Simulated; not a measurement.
```yaml
crystal:
  periodic: [false, false, false]
  atoms:
    - {symbol: C, position_ang: [-0.037486, 1.006519, -0.452438]}
    - {symbol: C, position_ang: [-0.279624, -0.446439, -0.193100]}
    - {symbol: N, position_ang: [0.352642, -0.939005, 0.872369]}
    - {symbol: Se, position_ang: [-1.324123, -1.466761, -1.238069]}
    - {symbol: H, position_ang: [-0.675791, 1.362310, -1.255219]}
    - {symbol: H, position_ang: [-0.225910, 1.597721, 0.449909]}
    - {symbol: H, position_ang: [1.008098, 1.161374, -0.739309]}
    - {symbol: H, position_ang: [0.246708, -1.913479, 1.099783]}
    - {symbol: H, position_ang: [0.935496, -0.362240, 1.456073]}
basis:
  gaussian: {orbitals: cc-pVTZ-DK}
hamiltonian: {xc: {name: SPW92}}
output: {forces: true}
```

```sh
$ dft run in.yaml --threads 4 --pin off --events-out ev --progress --plain --max-ram 10444MiB
```

Output, abridged:

```
Functional definition: SPW92
1184 factors; their error is unknown
mean field evaluation 1: about -69622.2841 eV, gradient 9.0e1 eV
mean field evaluation 2: about -69565.9903 eV, gradient 1.7e2 eV
mean field evaluation 4: about -69637.6626 eV, gradient 2.7e1 eV
mean field evaluation 8: about -69639.7116 eV, gradient 1.3e-1 eV
mean field evaluation 16: about -69639.6840 eV, gradient 3.8e-3 eV
mean field -69639.68396688 eV, -2559.2111823097 hartree, gradient 1.9e-5 eV, S^2 0.000000; 0 other end points of the search recorded, 0 dependent functions left out
reference -69639.68399904 eV, -2559.2111834914 hartree; 29, 29 occupied and 174, 174 virtual orbitals, 1184 factors
Total energy: -69639.68399904 eV, -2559.2111834914 hartree
Relativity: scalar
Atom 0 at    -0.037486     1.006519    -0.452438 Å, force    -0.082365    -0.615822     0.128706 eV/Å
Atom 1 at    -0.279624    -0.446439    -0.193100 Å, force    -0.023631     0.216215    -0.112604 eV/Å
Atom 2 at     0.352642    -0.939005     0.872369 Å, force    -0.241409     0.215929    -0.418134 eV/Å
Atom 3 at    -1.324123    -1.466761    -1.238069 Å, force     0.091523     0.084471     0.094273 eV/Å
Atom 4 at    -0.675791     1.362310    -1.255219 Å, force    -0.190714     0.089450    -0.239730 eV/Å
Atom 5 at    -0.225910     1.597721     0.449909 Å, force    -0.042414     0.157242     0.241546 eV/Å
Atom 6 at     1.008098     1.161374    -0.739309 Å, force     0.272019     0.051737    -0.071655 eV/Å
Atom 7 at     0.246708    -1.913479     1.099783 Å, force    -0.088921    -0.538670     0.084314 eV/Å
Atom 8 at     0.935496    -0.362240     1.456073 Å, force     0.305912     0.339448     0.293284 eV/Å
Dipole moment:     0.601181     0.372218     0.670357 e Å
```

Hardware: 4 threads of an Arm Neoverse V1 on a shared host. Wall time 1.6 s, peak host memory 0.42 GiB.
